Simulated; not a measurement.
The numbers below are computed, except where a source is named.
Neutral thorium inside a hard spherical wall (all orbitals vanish at R), configuration held at [Rn] 6d2 7s2 and not refilled when levels cross. Level of theory: scalar-relativistic Kohn-Sham, PBEsol, spin-unpolarised, spherical densities, point nucleus (a radial shooting solver on a logarithmic mesh with Libxc functionals). Eigenvalues in eV, with the zero of energy where the potential of the charges vanishes at infinity; a dash marks a level that is unbound or too diffuse for the functional's potential to be trusted. A positive occupied level is held by the wall or, in an anion where self-interaction has pushed it up, behind a barrier. The pressure on the wall is -dE/dV.

[
 {"R (bohr)": "free", "E (hartree)": "-26441.0492", "kinetic (hartree)": "30855.147", "e(6s)": "-45.956", "e(6p)": "-23.349", "e(7s)": "-4.448", "e(6d)": "-3.103", "e(7p, empty)": "-1.228", "e(7d, empty)": "-", "pressure (GPa)": "0"},
 {"R (bohr)": "15", "E (hartree)": "-26441.0492", "kinetic (hartree)": "30855.147", "e(6s)": "-45.954", "e(6p)": "-23.348", "e(7s)": "-4.447", "e(6d)": "-3.101", "e(7p, empty)": "-1.214", "e(7d, empty)": "1.128", "pressure (GPa)": "0.000131"},
 {"R (bohr)": "12", "E (hartree)": "-26441.0490", "kinetic (hartree)": "30855.151", "e(6s)": "-45.930", "e(6p)": "-23.324", "e(7s)": "-4.429", "e(6d)": "-3.081", "e(7p, empty)": "-1.133", "e(7d, empty)": "1.884", "pressure (GPa)": "0.00499"},
 {"R (bohr)": "8", "E (hartree)": "-26441.0304", "kinetic (hartree)": "30855.289", "e(6s)": "-45.263", "e(6p)": "-22.684", "e(7s)": "-3.870", "e(6d)": "-2.524", "e(7p, empty)": "0.084", "e(7d, empty)": "5.909", "pressure (GPa)": "0.708"},
 {"R (bohr)": "6", "E (hartree)": "-26440.9007", "kinetic (hartree)": "30855.972", "e(6s)": "-43.118", "e(6p)": "-20.681", "e(7s)": "-1.487", "e(6d)": "-0.585", "e(7p, empty)": "4.215", "e(7d, empty)": "14.468", "pressure (GPa)": "10.1"},
 {"R (bohr)": "5", "E (hartree)": "-26440.6120", "kinetic (hartree)": "30857.268", "e(6s)": "-40.470", "e(6p)": "-18.266", "e(7s)": "2.584", "e(6d)": "2.192", "e(7p, empty)": "10.678", "e(7d, empty)": "25.423", "pressure (GPa)": "45.9"},
 {"R (bohr)": "3.5", "E (hartree)": "-26438.1516", "kinetic (hartree)": "30867.500", "e(6s)": "-29.556", "e(6p)": "-7.594", "e(7s)": "28.314", "e(6d)": "17.008", "e(7p, empty)": "46.301", "e(7d, empty)": "74.940", "pressure (GPa)": "800"},
 {"R (bohr)": "2", "E (hartree)": "-26401.3764", "kinetic (hartree)": "30992.947", "e(6s)": "44.668", "e(6p)": "85.198", "e(7s)": "257.22", "e(6d)": "144.75", "e(7p, empty)": "312.45", "e(7d, empty)": "382.20", "pressure (GPa)": "50200"},
 {"R (bohr)": "1.5", "E (hartree)": "-26308.9953", "kinetic (hartree)": "31271.958", "e(6s)": "209.19", "e(6p)": "284.22", "e(7s)": "658.95", "e(6d)": "380.14", "e(7p, empty)": "750.71", "e(7d, empty)": "847.74", "pressure (GPa)": "369000"}
]

Cost: 9 timed runs behind this needed 0.17 to 0.18 s of wall time each (median 0.17 s), on one thread (processor not recorded).
